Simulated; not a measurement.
Polarisabilities and homonuclear dispersion coefficients (atomic units). All-electron calculation, non-relativistic Kohn-Sham, PBE, spin-polarised, spherical densities, point nucleus; open shells are filled with parallel spins first. Program: a radial shooting solver on a logarithmic mesh with Libxc functionals. Response by self-consistent Sternheimer equations with the Hartree and adiabatic LDA kernel. "Uncoupled" leaves out the induced potential. Quadrupole and octupole values are given only where no p, d or f shell is open. The Sternheimer factor gamma scales a distant field gradient at the nucleus by 1 - gamma.

species,configuration,alpha1 (bohr^3),"alpha1, uncoupled",alpha2 (bohr^5),alpha3 (bohr^7),C6,C8,Sternheimer gamma,recommended alpha1
Cl,[Ne] 3s2 3p5,15.80,23.64,-,-,99.93,-,-,14.6 +/- 0.1
Cl+,[Ne] 3s2 3p4,8.820,13.95,-,-,41.69,-,-,-
Cl2+,[Ne] 3s2 3p3,5.825,9.537,-,-,20.67,-,-,-
Cl3+,[Ne] 3s2 3p2,4.318,7.242,-,-,11.66,-,-,-
Cl4+,[Ne] 3s2 3p1,3.384,5.730,-,-,6.904,-,-,-
Cl5+,[Ne] 3s2,2.794,4.650,3.177,5.873,4.278,32.45,-0.576,-
Cl6+,[Ne] 3s1,1.792,2.126,1.398,2.113,1.546,8.491,-0.875,-

Recommended values: Schwerdtfeger and Nagle, table of static dipole polarisabilities (2023 update), measured or computed.

Run times: 7 timed runs behind this took 0.53 to 5 s of wall time each (median 0.6 s), on one thread (processor not recorded).
